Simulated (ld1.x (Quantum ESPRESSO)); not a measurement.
## Building the RRKJ potential for einsteinium (Es) (PBE, scalar-relativistic).

| Quantity | Value |
| --- | --- |
| Element | einsteinium (Es) |
| Generator | ld1.x (Quantum ESPRESSO) 7.5 |
| Type | norm-conserving RRKJ (Kleinman–Bylander form) |
| Functional | PBE |
| Relativity | scalar-relativistic |
| Frozen core | [Xe] 4f14 5d10 |
| Valence charge | 21 |
| Reference configuration | 5f11 6s2 6p6 6d0 7s1.75 7p0.25 |
| Partial waves | 6p (bound): rc 2.75 bohr; 6d (bound, empty): rc 4.20 bohr; 5f (bound): rc 0.95 bohr; 6s (bound): rc 1.45 bohr |
| Local potential | the s channel |
| Core correction | a·sin(br)/r model core, default radius (core density twice the valence density) |
| rho0 | 0.001 |

Occupied shells without a wave of their own: 7p, 7s. They enter only through the test configuration that unscreens the potential, and ld1.x also counts them in the model core charge.

Results:

| Quantity | Value |
| --- | --- |
| Cutoffs needed | 180 Ry and over 300 Ry (the cutoffs (Ry, on a coarse ladder) from which the occupation-weighted sum of valence levels, in a spherical-Bessel basis at the reference potential, stays within 10 and 1 mRy of its value at 400 Ry) |
| Ghost test | no extra level below or beside the all-electron valence levels (p, d, f, s tested) (spherical-Bessel basis up to 400 Ry, 20 bohr box) |
| Largest excitation error | -1051 meV (all-electron minus pseudo) for 5f9 6s2 6p6 6d0 7s0 7p0, out of 7 test configurations |

ld1.x takes every shell without a wave as core, so the model core holds the 7p, 7s electrons as well and exchange and correlation see them twice. This cancels in the reference configuration, but the file is broken for other ones, and its errors say nothing about a proper core correction.

Generation and tests took about 2.7 s on one core of a shared server CPU.
